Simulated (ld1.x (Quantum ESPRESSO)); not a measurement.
PBEsol ultrasoft dataset for Ca (Z = 20), scalar-relativistic all-electron reference.

* Element: calcium (Ca)
* Generator: ld1.x (Quantum ESPRESSO) 7.5
* Type: ultrasoft
* Functional: PBEsol
* Relativity: scalar-relativistic
* Frozen core: [Ne]
* Valence charge: 10
* Reference configuration: 3s2 3p6 3d0 4s2 4p0
* Partial waves: 3s (bound): rcut 2.05, rcutus 2.45 bohr; 4s (bound): rcut 2.05, rcutus 2.45 bohr; 3p (bound): rc 1.75 bohr; 4p (bound, empty): rc 1.75 bohr; 3d (bound, empty): rcut 2.30, rcutus 2.55 bohr; 3d channel at 0.4 Ry: rcut 2.30, rcutus 2.55 bohr
* Local potential: all-electron potential smoothed inside 1.30 bohr (lloc = -2)
* Core correction: a·sin(br)/r model core inside 1.80 bohr
* Augmentation charge: built from norm-conserving waves at rcut, not smoothed further

All-electron outer shells of the reference configuration (PBEsol, scalar-relativistic, ld1.x):

| shell | level (eV) | outermost node (bohr) | outermost maximum (bohr) |
| --- | --- | --- | --- |
| 2s | -413.76 | 0.10 | 0.30 |
| 2p | -334.47 | – | 0.25 |
| 3s | -46.96 | 0.45 | 0.99 |
| 3p | -27.95 | 0.42 | 1.04 |
| 4s | -3.76 | 1.43 | 3.38 |
| 3d | -1.96 | – | 1.27 |
| 4p | -1.39 | 1.63 | 4.39 |

Problem. Does the generator finish with these settings?

Solution. No. ld1.x (Quantum ESPRESSO) 7.5 stopped with "run_pseudo: Errors in PS-KS equation": the pseudo-atom solver did not find the valence states with the expected number of nodes, which is the usual sign of a ghost state. Before that it printed "Warning: n=1, l=0 expected 0 nodes, found 1".

The run behind this lasted 0.86 s of wall time on one thread (processor not recorded).
